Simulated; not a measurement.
All-electron atom: Pb+ in [Xe] 4f14 5d9.75 6s2 6p1 7p0.25 (fractional occupations, a model configuration).

All-electron calculation, scalar-relativistic Kohn-Sham, LDA (Slater exchange, Perdew-Wang correlation), spin-unpolarised, spherical densities, finite nucleus; Fermi nuclear charge, rms radius 5.5012 fm. Program: a radial shooting solver on a logarithmic mesh with Libxc functionals.

Energy parts (eV):
total: -567748.40
kinetic: 641060.83
electron-nucleus: -1416507.24
Hartree: 217897.48
exchange-correlation: -10199.47

Orbitals (lengths in bohr, moments of r in powers of bohr; <r^-3> diverges for s and p1/2):
orbital  occ.  eigenvalue (eV)      <r>       <r^4>  <r^-3>   <1/r>
1s          2        -88015.58  0.01607   3.545e-07       -   101.2
2s          2        -15754.20  0.06766  0.00005115       -   23.77
2p          6        -13526.83  0.06145  0.00004238   29530   20.90
3s          2        -3789.590   0.1747    0.001836       -   8.810
3p          6        -3150.575   0.1765    0.002046    6849   7.976
3d         10        -2495.905   0.1600    0.001570   832.4   7.487
4s          2        -865.2858   0.3846     0.04013       -   3.797
4p          6        -655.6892   0.4103     0.05391    1687   3.413
4d         10        -412.5022   0.4312     0.07246   181.2   3.069
4f         14        -143.8003   0.4538      0.1189   36.74   2.676
5s          2        -154.7407   0.8523      0.9533       -   1.602
5p          6         -96.3358   0.9750       1.713   317.1   1.370
5d       9.75         -31.3867    1.292       6.437   21.67   1.017
6s          2         -21.2027    2.206       45.50       -  0.5790
6p          1         -11.3769    2.903       145.3   28.44  0.4334
7p       0.25          -3.4780    7.674        6093   4.151  0.1632

The highest occupied level is 7p at -3.478 eV. The density falls to 0.001 e/bohr^3 at r = 4.16 bohr. The electron density at the nucleus is 2.943e+06 e/bohr^3 (large components only). Summed over all electrons, <r^2> = 71.62 bohr^2, which gives a Langevin (diamagnetic) susceptibility term of -56.7 x 10^-6 cm^3/mol.

Cost: the calculation behind this took 0.16 s of wall time on one thread (processor not recorded).
